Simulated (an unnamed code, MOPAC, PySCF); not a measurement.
The same groups moved round the core (thieno[3,2-b]thiophene methoxy+silyl). Isolated molecules, 0 K electronic values unless said otherwise. One relaxed conformer stands for each flexible species; it need not be the lowest. Strings in code marks are SMILES.

Quantity: electronic energy of isomers of C7H8OS2Si relative to `COc1csc2cc([SiH3])sc12` (C–O–C–C torsion 0°), in kcal/mol. The restricted reference of `COc1c([SiH3])sc2ccsc12`, `COc1cc2sc([SiH3])cc2s1`, `COc1cc2scc([SiH3])c2s1`, `COc1csc2c([SiH3])csc12`, `COc1csc2cc([SiH3])sc12` and `COc1sc2ccsc2c1[SiH3]` is unstable towards unrestricted orbitals. Semi-empirical values (MOPAC) are differences of heats of formation.

Level 1: frozen-core MP2/cc-pVDZ // PBE0-D3(BJ)/def2-SVP (unnamed code)
Level 2: PBE/6-31G* // PBE0-D3(BJ)/def2-SVP (PySCF)
Level 3: AM1 // PBE0-D3(BJ)/def2-SVP (MOPAC)
Level 4: PM7 // PBE0-D3(BJ)/def2-SVP (MOPAC)

```tsv
species	level 1	level 2	level 3	level 4
`COc1csc2c([SiH3])csc12` (C–O–C–C torsion 0°)	0.33	0.76	1.07	2.42
`COc1c([SiH3])sc2ccsc12` (C–O–C–C torsion 177°)	0.87	1.45	2.67	-0.33
`COc1cc2scc([SiH3])c2s1` (C–O–C–S torsion 0°)	3.02	2.75	5.57	5.33
`COc1cc2sc([SiH3])cc2s1` (C–O–C–S torsion 0°)	2.53	1.52	4.15	2.51
`COc1sc2ccsc2c1[SiH3]` (C–O–C–S torsion 1°)	1.22	1.45	7.59	3.35
```
